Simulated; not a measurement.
## What each rung costs, and what it gives

Saddle point of C2H7BClN, singlet (C₂H₇BClN ([CH3][N]([CH3])[BH][Cl]) → C₂H₅BClN ([CH3][N]1[CH2][B]1[Cl]) + H₂; bonds formed: B1–C5, H2–H6; bonds broken: B1–H2, C5–H6), PBE0-D4/def2-TZVP structure:

| atom | x (Å) | y (Å) | z (Å) |
| --- | --- | --- | --- |
| B1 | -0.3586 | 0.3176 | -1.0617 |
| H2 | -0.8271 | -0.9169 | -1.1137 |
| N3 | -0.0998 | 0.6136 | 0.3403 |
| C4 | -0.4418 | -0.2087 | 1.4717 |
| C5 | 1.0955 | 0.3677 | -0.3848 |
| H6 | 0.0269 | -0.8807 | -1.4582 |
| Cl7 | -1.1505 | 1.2832 | -2.3347 |
| H8 | 0.0753 | 0.1503 | 2.3653 |
| H9 | -1.5165 | -0.1514 | 1.6525 |
| H10 | -0.1677 | -1.2667 | 1.3307 |
| H11 | 1.6632 | -0.5381 | -0.1577 |
| H12 | 1.7010 | 1.2301 | -0.6499 |

Barriers are electronic and count from the start structure reached by relaxing down the imaginary mode.

Program: an electronic-structure code. Basis: as named in each row. Cores are frozen in the correlated methods. B3LYP uses VWN-RPA correlation. Extrapolation: Hartree–Fock as exp(−7.88 √X), correlation as X^−2.97.

Times are rough, for one single point on 8 threads of a shared host (Intel Xeon Platinum 8488C).

The estimate by CCSD(T) at an estimated basis limit (MP2 extrapolated from triple and quadruple zeta, plus CCSD(T) − MP2 in triple zeta) is 77.68 kcal/mol.

```csv
method,basis,time (s),barrier (kcal/mol),method less estimate
HF,STO-3G,under 1,135.52,57.84
PBE-D4,STO-3G,under 1,106.12,28.44
SPW92,def2-SVP,under 1,63.37,-14.30
B3LYP-D4,6-31G,under 1,91.37,13.70
PBE-D4,def2-SVP,under 1,67.34,-10.34
PBE0-D4,def2-SVP,under 1,72.00,-5.68
SPW92,def2-TZVPP,under 1,63.73,-13.94
BLYP-D4,def2-TZVPP,under 1,74.16,-3.52
PBE-D4,def2-TZVPP,1,67.36,-10.32
BHLYP-D4,def2-TZVPP,1,83.13,5.46
B3LYP-D4,def2-TZVPP,1,77.20,-0.47
wB97M-V,def2-SVP,2,75.71,-1.97
CAM-B3LYP-D4,def2-TZVPP,2,78.68,1.00
PBE0-D4,def2-TZVPP,2,71.74,-5.93
r2SCAN-D4,def2-TZVPP,2,71.38,-6.29
r2SCAN0-D4,def2-TZVPP,2,74.30,-3.38
CCSD(T),def2-SVP,2,80.64,2.97
PBE-QIDH,def2-TZVPP,2,75.36,-2.32
B2PLYP,def2-TZVPP,3,77.84,0.16
RPA on PBE,def2-TZVPP,3,78.34,0.66
wB97X-V,def2-TZVPP,3,76.64,-1.04
B97M-V,def2-TZVPP,3,72.46,-5.22
wB97M-V,def2-TZVPP,3,75.91,-1.76
MP2,def2-QZVPP,11,75.00,-2.68
CCSD(T),def2-TZVPP,53,78.29,0.61
```

All methods are single points on the PBE0-D4 structures.

No T1 diagnostic of these runs exceeds 0.012.

Labels in which every atom is bracketed show which atoms are joined, not bond orders.
